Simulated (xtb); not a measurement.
Input for xtb:
```
$ xtb mol.xyz --gfn 0 --chrg 1 --alpb chcl3 --json

# file mol.xyz
4

C      0.00000000     0.00000000     0.00000000
H      1.08014530    -0.22160089     0.00160170
H     -0.73197963    -0.82463006    -0.00380554
H     -0.34816567     1.04623095     0.00220384
```

Question: What is the computed partial charges in atom order (GFN0-xTB with ALPB(chcl3) (xtb))?

Answer: C1 -0.36, H2 0.45, H3 0.45, H4 0.45

Question: Give the total energy at the level GFN0-xTB with ALPB(chcl3).

Answer: -1.9976 Eh

Question: What HOMO-LUMO gap does GFN0-xTB with ALPB(chcl3) give?

Answer: 4.39 eV
